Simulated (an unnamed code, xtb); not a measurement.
PBE against PBE0 for C2H7FSi (SMILES C[SiH](C)F), multiplicity 1. Each level is taken at its own relaxed geometries (xtb for GFN2-xTB; the unnamed code for the rest; where no basis is named, def2-TZVP; correlated levels with the program's default frozen cores; DFT functionals carry a dispersion term only where D3 is named).

The structure compared is the lowest at PBE0 among those that both levels reach and that pass the checks made (modes over 15 cm⁻¹, clear bonding, no singlet with degenerate open orbitals and, where defined, T1 under 0.022 for singlets or 0.03 for open shells and <S²> within 0.1 of the pure value). Its geometry at PBE0:

```xyz
11

C     -1.5614    -0.2473     0.0800
Si     0.0316     0.6515    -0.2438
C      1.5312    -0.3848     0.1128
F      0.0790     1.9473     0.7088
H     -1.6123    -0.6011     1.1129
H     -1.6529    -1.1146    -0.5800
H     -2.4200     0.4038    -0.0999
H      0.0689     1.1559    -1.6428
H      1.5285    -0.7412     1.1460
H      2.4478     0.1875    -0.0478
H      1.5596    -1.2571    -0.5463
```
Charge 0, spin multiplicity 1.

| quantity | GFN2-xTB | PBE | PBE0 | MP2 |
|---|---|---|---|---|
| C[C@H](F)[SiH3] (C1) above C[SiH](C)F (Cs) (kcal/mol) | 38.3 | ___ | 67.4 | 72.2 |
| mean C–H bond (Å) | 1.086 | ___ | 1.093 | 1.092 |
| mean C–Si bond (Å) | 1.893 | ___ | 1.857 | 1.859 |
| mean F–Si bond (Å) | 1.621 | ___ | 1.609 | 1.611 |
| mean Si–H bond (Å) | 1.459 | ___ | 1.488 | 1.479 |
| highest mode (cm⁻¹) | 3052 | ___ | 3139 | 3168 |
| harmonic zero-point energy (kcal/mol) | 52.73 | ___ | 53.28 | 53.92 |

Question: Estimate the withheld PBE values from the levels shown.

Answer: 
- C[C@H](F)[SiH3] (C1) above C[SiH](C)F (Cs) (kcal/mol), PBE: 65.3
- mean C–H bond (Å), PBE: 1.100
- mean C–Si bond (Å), PBE: 1.869
- mean F–Si bond (Å), PBE: 1.629
- mean Si–H bond (Å), PBE: 1.497
- highest mode (cm⁻¹), PBE: 3058
- harmonic zero-point energy (kcal/mol), PBE: 51.77

PBE − PBE0: C[C@H](F)[SiH3] (C1) above C[SiH](C)F (Cs) (kcal/mol) -2.1; mean C–H bond (Å) +0.007; mean C–Si bond (Å) +0.011; mean F–Si bond (Å) +0.020; mean Si–H bond (Å) +0.010; highest mode (cm⁻¹) -80; harmonic zero-point energy (kcal/mol) -1.51.

Energy differences are electronic, without zero-point terms. The ab initio and DFT runs are restricted. MP2 started from a stationary point reached with PBE0/def2-TZVP. Only some starts were tried; other isomers or loose complexes may lie lower. Modes are matched by rank, not by symmetry. 

PBE0 is itself an approximate functional, so these are differences between two approximations. Differences are taken before rounding.
Bonds are judged by distance (1.2 times the sum of covalent radii, 1.32 for bridging hydrogen, 1.5 where pieces are held stiffly; atoms across a flat four-ring of two O, N, S or halogen bridges, and doubly bridged s-block atoms, are not joined).
